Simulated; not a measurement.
Reactions of C3H4S, SMILES `C=CC=S`.

Gas-phase electronic energies from the program, PBE0-D4/def2-TZVP geometries. CBS: MP2 limit from def2 TZ/QZ plus the TZ coupled-cluster correction, frozen cores. This one scheme is used for every species. DFT in def2-TZVPP. One conformer a species, not always the lowest.

```json
{"reaction": "`C=CC=S` + `O[SiH3]` → `O[SiH2]C=S` + `C=C`", "HF/CBS(def2) (eV)": "0.08", "CCSD/CBS(def2) (eV)": "-0.04", "ωB97M-V (eV)": "-0.05", "MP2/CBS(def2) (eV)": "0.02", "CCSD(T)/CBS(def2) (eV)": "-0.03"}
{"reaction": "`C=CC=S` + `CNC` → `C=CN(C)C` + `C=S`", "HF/CBS(def2) (eV)": "0.39", "CCSD/CBS(def2) (eV)": "0.32", "ωB97M-V (eV)": "0.27", "MP2/CBS(def2) (eV)": "0.32", "CCSD(T)/CBS(def2) (eV)": "0.32"}
{"reaction": "`C=CC=S` + `C[SiH](O)Cl` → `C[SiH](Cl)OC=S` + `C=C`", "HF/CBS(def2) (eV)": "0.38", "CCSD/CBS(def2) (eV)": "0.45", "ωB97M-V (eV)": "0.35", "MP2/CBS(def2) (eV)": "0.49", "CCSD(T)/CBS(def2) (eV)": "0.45"}
{"reaction": "`C=CC=S` + `CO[SiH](O)Cl` → `C=C[Si](O)(Cl)OC` + `C=S`", "HF/CBS(def2) (eV)": "0.07", "CCSD/CBS(def2) (eV)": "-0.03", "ωB97M-V (eV)": "-0.04", "MP2/CBS(def2) (eV)": "0.03", "CCSD(T)/CBS(def2) (eV)": "-0.01"}
```

Largest T1 diagnostic: 0.016, for `C=S`.

Wall-clock times of runs on species here: PBE0-D4/def2-TZVP vibrational analysis (8 runs), 12 s to 3.2 min each. They ran on 2 to 4 threads of AMD EPYC 7R13 or Arm Neoverse V1 (where recorded). Some shared hosts; development build.
